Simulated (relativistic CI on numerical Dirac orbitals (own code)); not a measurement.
# Hyperfine structure of Ac⁶⁸⁺, mass number 227

Computed by Dirac-Coulomb-Breit CI, orbitals from a KLI potential per configuration, model QED, unscaled Slater integrals (own radial code, finite nucleus).

CI space (outside the closed core [Ne]): 3s2 3p6 3d3, 3s2 3p5 3d4, 3s 3p6 3d4, 3s2 3p6 3d2 4s, 3s2 3p6 3d2 4p, 3s2 3p6 3d2 4d, 3s2 3p5 3d3 4s, 3s2 3p6 3d2 4f, 3s2 3p5 3d3 4p, 3s 3p6 3d3 4s, 3s2 3p6 3d 4s 4p, 3p6 3d5, 3p5 3d6, 3p5 3d5 4s, 3s2 3p6 3d 4s2, 3s2 3p6 4s2 4p, 3s2 3p6 4s2 4d, 3p6 3d4 4s, 3p5 3d4 4s2. Double excitations out of closed p, d and f shells are left out; levels of such configurations are missing from the list, as are those of other unlisted configurations, and high levels can miss mixing partners. These lack a partner that the ground configuration has and come out too high: 3s2 3p5 3d3 4p.

Nuclear spin I = 3/2, μ = 1.1 μN, Q = 1.74 b (tables of Stone and Pyykkö). The electronic factors are computed for point nuclear moments, without core polarisation or the Bohr-Weisskopf and QED corrections.

| Level | E (eV) | A (MHz) | B (MHz) |
| --- | --- | --- | --- |
| 3s2 3p6 3d3 4F_5/2 | 164.841 | 89480 | -135000 |
| 3s2 3p6 3d3 2G_7/2 | 177.729 | 98960 | 114000 |
| 3s2 3p6 3d3 4P_1/2 | 179.782 | -63990 |  |
| 3s2 3p6 3d3 2D_5/2 | 212.152 | 63120 | 433000 |
| 3s2 3p6 3d3 4F_7/2 | 340.405 | 70800 | -49700 |
| 3s2 3p6 3d3 2H_11/2 | 357.687 | 86080 | 495000 |
| 3s2 3p6 3d3 2P_1/2 | 358.081 | -31960 |  |

Levels with J = 0, under 50 % of one LS term, or S terms without an open s electron are left out. Small factors come from cancelling terms and can be off by tens of per cent or more.

At this charge energies of transitions that change n are usually good to better than 1 %, and those within a shell (Δn = 0) to a few per cent.

Give the hyperfine levels of 3s2 3p6 3d3 4F_5/2 relative to its centre of gravity.

With K = F(F + 1) − I(I + 1) − J(J + 1), E = AK/2 + B[¾K(K + 1) − I(I + 1)J(J + 1)]/[2I(2I − 1)J(2J − 1)]: F = 1: -564200, F = 2: -277300, F = 3: 51800, F = 4: 301800 MHz.

LS names give the leading component of a level, which can be under half, so a name can repeat, a term be missing and a line seem to break the LS rules.

Cost: the calculation behind this took 2.1 s on one thread of Arm Neoverse N1. The host was shared, so the time is rough.
